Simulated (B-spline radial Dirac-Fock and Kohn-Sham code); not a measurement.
# Radiative decay of the M3 hole in Fr⁵⁺

System: Fr⁵⁺ in the configuration [Xe] 4f14 5d10 6s2 6p2.

Calculated with a radial atomic solver, using independent-particle rates on relativistic LDA orbitals of the hole state (multipoles up to L = 3, Coulomb Auger matrix elements, transition energies from Dirac-Fock).

```tsv
line	multipole	energy (eV)	width (meV)	share (%)
M3-M4	E1	531.6	0.144	0.147
M3-M5	E1	666.8	2.70	2.76
M3-N1	E1	2507.1	14.8	15.1
M3-N2	E2	2654.6	0.0461	0.0470
M3-N3	E2	2822.6	0.0387	0.0395
M3-N4	E1	3060.5	7.31	7.46
Mγ (M3-N5)	E1	3091.8	55.7	56.8
M3-N6	E2	3405.2	0.116	0.118
M3-N7	E2	3412.6	0.687	0.701
M3-O1	E1	3427.8	3.55	3.62
M3-O4	E1	3604.4	1.39	1.42
M3-O5	E1	3609.4	10.8	11.0
M3-P1	E1	3644.9	0.760	0.775
```

The listed lines hold 100.0 % of the radiative rate. The radiative width is 0.0980 eV in the length form and 0.0973 eV in the velocity form; the two differ because the transition energies are not eigenvalue differences of the potential that gave the orbitals.
